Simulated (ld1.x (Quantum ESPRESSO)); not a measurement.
astatine (At): one change to a TM potential, before and after

ld1.x (Quantum ESPRESSO) 7.5 input, shortened:

```
&input
   title='At', zed=85., rel=1, dft='PBESOL', iswitch=3,
   config='[Xe] 4f14 5d10 6s2 6p5 6d-2'
 /
 &inputp
   pseudotype=2, tm=.true., lloc=2,
   nlcc=.false.
 /
3
6S  1  0   2.00   0.00  1.65  1.65  0.0
6P  2  1   5.00   0.00  1.80  1.80  0.0
6D  3  2  -2.00   0.15  1.95  1.95  0.0
 &test
   configts(1)='6s2 6p5'
 /
```

Change: core correction a·sin(br)/r model core inside 1.06 bohr.

Cutoffs: the cutoffs (Ry, on a coarse ladder) from which the occupation-weighted sum of valence levels, in a spherical-Bessel basis at the reference potential, stays within 10 and 1 mRy of its value at 400 Ry; they do not see the model core or the augmentation charge, which bear on the density cutoff. Errors are all-electron minus pseudo energies relative to the spin-unpolarised reference configuration.

**Question.** What does the change do?

**Answer.** The potential gets neither clearly harder nor softer (40 Ry and 90 Ry → 40 Ry and 90 Ry); both files keep a bound ghost (p, s); of the 6 tests that both files solve, the error grows in 3 and shrinks in 0 by more than 15 % and 0.3 meV (median size 6.1 → 28.2 meV). A model core, the more so a compact one, raises the density cutoff, which this test does not measure.

```csv
quantity,base,changed
"cutoff, loose",40 Ry,40 Ry
"cutoff, tight",90 Ry,90 Ry
bound ghosts,"s, p","s, p"
"tests counted (converged, no solver errors)",6 of 7,6 of 7
"error for 6s2 6p4, meV [ΔE 10.52 eV]",-9.4,-9.9
"error for 6s2 6p3, meV [ΔE 29.28 eV]",-38,-46
"error for 6s2 6p2, meV [ΔE 56.97 eV]",-92,-138
"error for 6s2 6p5.3, meV [ΔE -1.68 eV]",+0.5,+0.5
"error for 6s2 6p4.5, meV [ΔE 4.28 eV]",-2.9,-3.0
"error for 6s1 6p5, meV [ΔE 24.10 eV]",-1.8,-46
s: phases at 2.15 bohr within 0.05 rad from the reference energy up to (Ry; the scan ends near 5),0.4,0.4
p: phases at 2.15 bohr within 0.05 rad from the reference energy up to (Ry; the scan ends near 5),to the end of the scan,to the end of the scan
d: phases at 2.15 bohr within 0.05 rad from the reference energy up to (Ry; the scan ends near 5),0.4,0.4
```

Base: Tests not counted: 6s2 6p1 (solver errors, printed error -51.3 eV). ld1.x printed “convergence not achieved” for 6 of the counted tests; their residual had stalled under 1e-8, short of the target of 1e-14. Changed file: Tests not counted: 6s2 6p1 (solver errors, printed error -23.0 eV). A true bound ghost makes a file unfit for plane-wave use even where its test errors are small: the radial tests pick states by their node count and pass the ghost by. Where a test does run into it, the solver fails or the error is huge.

Of two timed runs behind this, the shorter took 2.1 s of wall time and the longer 8.2 s, on one thread (processor not recorded).
